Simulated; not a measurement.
Q: The mean radii <r> (bohr) of the occupied orbitals of an atom or ion are listed with their occupations. All-electron calculation, Dirac Kohn-Sham, LB94 model potential, spin-unpolarised, spherical densities, finite nucleus; Fermi nuclear charge, rms radius of each element as measured or else 0.836 A^(1/3) + 0.57 fm. Program: a radial shooting solver on a logarithmic mesh with Libxc functionals.

orbital  occ.      <r>
1s1/2       2  0.01278
2s1/2       2  0.05220
2p1/2       2  0.04188
2p3/2       4  0.05232
3s1/2       1   0.1275

Name the element and its charge. Open shells, if any, fill j = l - 1/2 first.

A: Z = 96, curium, charge +85: Cm85+ in [Ne] 3s1. The 1s radius gives Z: for a bare nucleus <r> = (2 gamma + 1)/(2Z) with gamma = sqrt(1 - (Z/c)^2), 0.01264 bohr for Z = 96, and screening makes it slightly larger (0.01278 here). The occupations add up to 11, and the charge is Z minus that.

The calculation behind this took 0.06 s (wall time) on one thread (processor not recorded).
